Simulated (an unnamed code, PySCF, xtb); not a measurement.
Reaction 2 R1 → P1, each structure at its B3LYP-D3(BJ)/def2-SVP stationary point, reached from a drawn start (curvature not checked).
P1: C16H10F6O2 (SMILES FC1(F)C(F)(F)C(F)(Oc2ccccc2)C1(F)Oc1ccccc1), charge 0, multiplicity 1.
R1, C8H5F3O (SMILES FC(F)=C(F)Oc1ccccc1) (charge 0, multiplicity 1):
```xyz
17

F      2.66273     1.83002    -1.52103
C      2.97053     1.23508    -0.38833
F      3.94688     1.83717     0.25784
C      2.36652     0.12677     0.04397
F      2.70898    -0.41851     1.21659
O      1.43365    -0.52249    -0.66133
C      0.10093    -0.43181    -0.27138
C     -0.83199    -0.96899    -1.15929
C     -2.18845    -0.91095    -0.83861
C     -2.60839    -0.32106     0.35839
C     -1.65961     0.20649     1.23702
C     -0.29601     0.15177     0.93291
H     -0.47840    -1.41797    -2.08882
H     -2.92260    -1.32714    -1.53232
H     -3.67092    -0.27589     0.60583
H     -1.97738     0.66237     2.17761
H      0.44343     0.54505     1.63106
```

P less R. No zero-point or thermal terms. One arrangement of each flexible species, with no search for the lowest.

Correlated levels freeze the cores.

The values were computed with the unnamed code; PySCF for the D3/D4 terms; xtb for the GFN methods. All values are computed, each at the level named.

What reaction energy does PBE0-D4/def2-TZVPP give?

-48.7 kcal/mol

Give the reaction energy at the level MP2/cc-pVDZ.

-55.7 kcal/mol

Predict the reaction energy from GFN2-xTB.

-39.2 kcal/mol
